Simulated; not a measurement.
Reactions of C2H6AlFO (`CO[CH2][AlH][F]`).

Isolated molecules relaxed with PBE0-D4/def2-TZVP; ΔE leaves out vibrations. CCSD(T)/CBS adds triple-zeta CCSD(T) − MP2 to the extrapolated MP2 energy (def2 sets, frozen cores). This one scheme is used for every species. Functionals use def2-TZVPP. Each species was taken in one conformer, which may not be the lowest.

```csv
reaction,PBE0-D4 (eV),CCSD(T)/CBS(def2) (eV)
`CO[CH2][AlH][F]` + `[SiH3]S` → `[F][AlH][S][SiH3]` + dimethyl ether,-1.49,-1.52
`CO[CH2][AlH][F]` + `N[SiH3]` → `[F][AlH][NH][SiH3]` + dimethyl ether,-1.29,-1.38
`CO[CH2][AlH][F]` + `[OH][Al]([OH])[SH]` → `[OH][Al]([SH])[AlH][F]` + `COCO`,1.33,1.51
`CO[CH2][AlH][F]` + H–F → `COCF` + `[F][AlH2]`,0.24,0.29
`CO[CH2][AlH][F]` + `C=C(O)[SiH3]` → `C=C([SiH3])[O][AlH][F]` + dimethyl ether,-1.57,-1.67
`CO[CH2][AlH][F]` + CH₃OH → `COCOC` + `[F][AlH2]`,0.13,0.12
`CO[CH2][AlH][F]` + CH₃OH → `C[O][AlH][F]` + dimethyl ether,-1.60,-1.69
`CO[CH2][AlH][F]` + H₂S → `[F][AlH][CH2]S` + CH₃OH,-0.45,-0.48
```

Largest T1 diagnostic: 0.013, for `C=C([SiH3])[O][AlH][F]`.

Wall times of runs on species here (2 to 13 atoms): PBE0-D4/def2-TZVPP single point (19 runs), 0.15 to 6.5 s each; PBE0-D4/def2-TZVP vibrational analysis (15 runs), 1.2 s to 2.9 min each. They ran on 2 to 4 threads of various AMD EPYC and Arm Neoverse processors (where recorded). Some hosts were shared with other jobs. The program was a development build.
